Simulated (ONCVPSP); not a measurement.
**Plane-wave convergence, ONCV potential for titanium (Ti)**

* Element: Ti
* Generator: ONCVPSP 4.0.1
* Type: optimised norm-conserving Vanderbilt (ONCV)
* Functional: PBE
* Relativity: scalar-relativistic
* Frozen core: [Ne]
* Valence charge: 12
* Reference configuration: 3s2 3p6 3d3 4s1
* Partial waves: 3s+4s: rc 2.00 bohr, ncon 4, nbas 9, qcut 8 1/bohr, 2 projectors; 3p: rc 1.30 bohr, ncon 4, nbas 7, qcut 11.9 1/bohr, 2 projectors, debl 3 Ha; 3d: rc 2.75 bohr, ncon 4, nbas 9, qcut 6.5 1/bohr, 1 projector
* Local potential: polynomial inside 1.30 bohr (lpopt 2, dvloc0 0 Ha)
* Core correction: Teter function, fcfact 5, rcfact 1.75

**Question.** For each optimised wave give the share of its norm inside rc, the residual kinetic energy above qcut (Ha) and the cutoffs (Ha) for errors of 10, 1, 0.1 and 0.01 mHa per electron.

**Answer.**

```csv
wave,norm inside rc,residual KE,10 mHa,1 mHa,0.1 mHa,0.01 mHa
3s,0.982,1.3e-09,5.5,12.7,18.2,22.0
4s,0.077,2.7e-09,4.0,7.7,17.3,22.0
3p,0.723,4.6e-08,14.5,27.9,42.3,51.2
p projector 2,0.059,2.2e-08,13.3,18.8,40.8,51.7
3d,0.797,5.7e-06,11.5,14.2,16.4,19.6
```

The occupied waves need 28 Ha and 42 Ha for 1 and 0.1 mHa. 2 of 4 tests not solved or not reliable.

The ONCVPSP run behind this took 5 s (wall time) on one thread (processor not recorded).
